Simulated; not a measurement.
Two members of one family (Series BeMeX), computed with an electronic-structure code in the gas phase. The two geometries come from different levels. Binding counts from free atoms in the multiplicity of their measured ground term, without zero-point energy. A dash marks a value that wasn't run or was left out as unsound. The structures are stationary points that may keep the symmetry of their start. Remarks come from the PBE and PBE0 runs and from stability tests at other levels; not every state was tested. HOMO above LUMO (over both spins in singlets and doublets, within one spin in higher multiplets; at PBE or PBE0), or a gap under 0.15 eV within one spin, warns that the state may not be the lowest or that an electron is smeared out.

First: BeMe(SiH3) (singlet, charge 0, r2SCAN-D4/def2-TZVP geometry).

```xyz
9

Be   -0.152    0.238   -0.010
C    -1.008    1.677    0.005
H    -1.276    1.987    1.023
H    -1.946    1.613   -0.558
H    -0.436    2.504   -0.431
Si    0.982   -1.639   -0.010
H     1.265   -2.143   -1.385
H     0.266   -2.740    0.701
H     2.306   -1.499    0.666
```

| level | HOMO (eV) | LUMO (eV) | gap (eV) | vertical IE (eV) | vertical triplet (eV) | binding per atom (eV) |
| --- | --- | --- | --- | --- | --- | --- |
| PBE-D4/def2-SVP | -6.51 | -1.68 | 4.83 | – | – | 3.23 |
| r2SCAN-D4/def2-TZVP | -6.75 | -1.41 | 5.35 | 9.64 | 4.24 | 3.24 |
| PBE0-D4/def2-SVP | -7.71 | -0.91 | 6.80 | – | – | 3.22 |
| PBE0-D4/def2-TZVP | -7.67 | -0.91 | 6.76 | 9.79 | 4.40 | 3.21 |
| BHLYP-D4/def2-TZVP | -8.72 | -0.06 | 8.66 | – | – | 3.19 |

Second: BeMe(SeMe) (singlet, charge 0, r2SCAN-D4/def2-SVP geometry).

```xyz
10

Be    0.693   -0.162    0.633
C     2.175    0.391    0.083
H     2.227    1.493    0.023
H     2.430    0.005   -0.920
H     3.000    0.079    0.750
Se   -1.107   -0.847    1.307
C    -2.190   -0.305   -0.263
H    -2.221    0.787   -0.355
H    -3.203   -0.681   -0.074
H    -1.805   -0.759   -1.184
```

Q: Estimate how these quantities change from the first to the second (second minus first).

A: 
```csv
level,Δ HOMO (eV),Δ LUMO (eV),Δ gap (eV),Δ vertical IE (eV),Δ vertical triplet (eV),Δ binding per atom (eV)
PBE-D4/def2-SVP,1.09,0.12,-0.97,–,–,0.43
r2SCAN-D4/def2-TZVP,1.01,0.12,-0.89,-0.85,-0.25,0.38
PBE0-D4/def2-SVP,1.16,0.17,-0.99,–,–,0.41
PBE0-D4/def2-TZVP,1.06,0.14,-0.92,-0.99,-0.37,0.39
BHLYP-D4/def2-TZVP,1.18,0.14,-1.04,–,–,0.32
```

Remarks: gap within one spin near zero at PBE or PBE0 (+1 doublet).

Wall time of the runs: PBE-D4/def2-SVP single point (2 runs, 9 to 10 atoms), 1.1 to 1.2 s each; PBE0-D4/def2-SVP single point (2 runs, 9 to 10 atoms), 1.4 to 1.7 s each; BHLYP-D4/def2-TZVP single point (2 runs, 9 to 10 atoms), 2.5 to 3 s each; PBE0-D4/def2-TZVP single point (6 runs, 9 to 10 atoms), 3.4 to 15 s each; r2SCAN-D4/def2-TZVP single point (6 runs, 9 to 10 atoms), 3.5 to 12 s each; r2SCAN-D4/def2-TZVP relaxation (9 atoms), 8 s; r2SCAN-D4/def2-SVP relaxation (10 atoms), 20 s. They ran on 4 threads of AMD EPYC 7R43 or Intel Xeon at 2.5 GHz. Launch command: `dft run in.yaml --threads 4 --pin off --events-out ev --progress --plain --max-ram 3916MiB`. Each time covers all that its run computed. The hosts were shared with other jobs. The program was a development build.
